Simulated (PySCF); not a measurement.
Geometry:
| atom | x (Å) | y (Å) | z (Å) |
| --- | --- | --- | --- |
| C1 | 0.321 | -1.317 | 0.063 |
| C2 | 1.308 | -0.161 | 0.320 |
| Si3 | 0.571 | 1.422 | -0.412 |
| N4 | -1.121 | 1.016 | -0.273 |
| Si5 | -1.440 | -0.634 | 0.198 |
| H6 | 0.443 | -1.702 | -0.965 |
| H7 | 0.497 | -2.171 | 0.737 |
| H8 | 2.315 | -0.380 | -0.073 |
| H9 | 1.427 | 0.005 | 1.405 |
| H10 | 0.939 | 2.649 | 0.364 |
| H11 | 1.005 | 1.662 | -1.828 |
| H12 | -1.860 | 1.687 | -0.447 |
| H13 | -2.405 | -1.324 | -0.717 |
| H14 | -2.002 | -0.753 | 1.584 |

Geometry: PBE0-D3(BJ)/def2-SVP; GIAO shifts from PySCF 2.14, gas phase, non-relativistic, averaged over equivalent atoms.

At OPBE/pcSseg-1 (144 basis functions, 20 s wall time on 1 thread of an Arm Neoverse V1, shared host):
| atoms | δ (ppm) |
| --- | --- |
| C1/C2 | 7.6 |
| Si3/Si5 | -17.2 |
| N4 | 9.1 |
| H10/H11/H13/H14 | 5.00 |
| H6/H7/H8/H9 | 1.13 |
| H12 | -0.29 |

References, each an isolated molecule treated in the same way: ¹³C (σref 185.13), ²⁹Si (σref 360.29), ¹H (σref 31.23) against TMS; ¹⁵N (σref 264.09) vs NH3.

Q: Predict the values at KT2/pcSseg-1 on the same geometry.

A: 
```tsv
atoms	δ at KT2/pcSseg-1	change
C1/C2	8.2	+0.6
Si3/Si5	-19.4	-2.2
N4	10.2	+1.1
H10/H11/H13/H14	5.04	+0.04
H6/H7/H8/H9	1.16	+0.03
H12	-0.27	+0.02
```

δ = σ(ref) − σ, references computed at the same level: ¹³C (183.22 ppm), ²⁹Si (361.05 ppm), ¹H (31.18 ppm) against TMS; ¹⁵N (264.30 ppm) vs NH3.

The largest change is at Si3/Si5 (silicon bonded to C, N, 2 H, in a 5-membered ring). Cost: 144 basis functions, 20 s wall time on 1 thread of an Arm Neoverse V1, shared host.

Experimental scales use liquid or dissolved standards, which lie at an offset from isolated NH3 (liquid NH3: subtract about 20 ppm).
